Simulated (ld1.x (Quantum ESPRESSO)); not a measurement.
Building the PAW potential for Pu (Z = 94) (BLYP, scalar-relativistic).

```
Element                 : plutonium (Pu)
Generator               : ld1.x (Quantum ESPRESSO) 7.5
Type                    : PAW
Functional              : BLYP
Relativity              : scalar-relativistic
Frozen core             : [Xe] 4f14 5d10
Valence charge          : 16
Reference configuration : 5f6 6s2 6p6 6d0 7s1.75 7p0.25
Partial waves           : 6s (bound): rcut 2.00, rcutus 2.50 bohr; 7s (bound): rcut 2.00, rcutus 2.50 bohr; 6p (bound): rcut 2.45, rcutus 3.05 bohr; 7p (bound): rcut 2.45, rcutus 3.05 bohr; 6d (bound, empty): rcut 2.85, rcutus 3.80 bohr; 6d channel at 0.7 Ry: rcut 2.85, rcutus 3.80 bohr; 5f (bound): rcut 1.30, rcutus 1.65 bohr; 5f channel at 0.3 Ry: rcut 1.30, rcutus 1.65 bohr
Local potential         : all-electron potential smoothed inside 1.95 bohr (lloc = -2)
Core correction         : Bessel-smoothed model core inside 1.25 bohr
Augmentation charge     : BESSEL, radius 1.45 bohr
```

Poles of the logarithmic derivatives, all-electron (AE) and pseudo (PS). s: poles at -3.6, 0.4, 4.1 (AE) and -3.6, 0.4, 3.3 (PS) Ry. p: poles at -1.6, 1.4 (AE) and -1.6, 1.4 (PS) Ry. d: poles at 0.2, 2.9 (AE) and -2.8, 0.2, 2.6 (PS) Ry. f: poles at -0.1, 2.0 (AE) and -0.1, 2.0 (PS) Ry. Test radius 4.11 bohr.

* Configuration tests: test run stopped at test 6 of 7 (negative rho), 1 before it not solved; not counted: 5f5 6s2 6p6 6d1 7s1 7p0 (solver errors, printed error -1590 eV)
* Lowest eigenvalue of the overlap operator: -0.53 (d channel); it is negative, so in a basis up to 400 Ry S is not positive definite and the file is unfit for use

The ghost test of this file was not conclusive. Its overlap operator is not positive definite in a basis up to 400 Ry (lowest eigenvalue p -0.05, d -0.53), so the file is unfit for use: the generalised eigenproblem breaks down once the basis is large enough, and its test numbers describe a broken file.

Cost: the calculation behind this needed 4.8 s of wall time on one thread (processor not recorded).
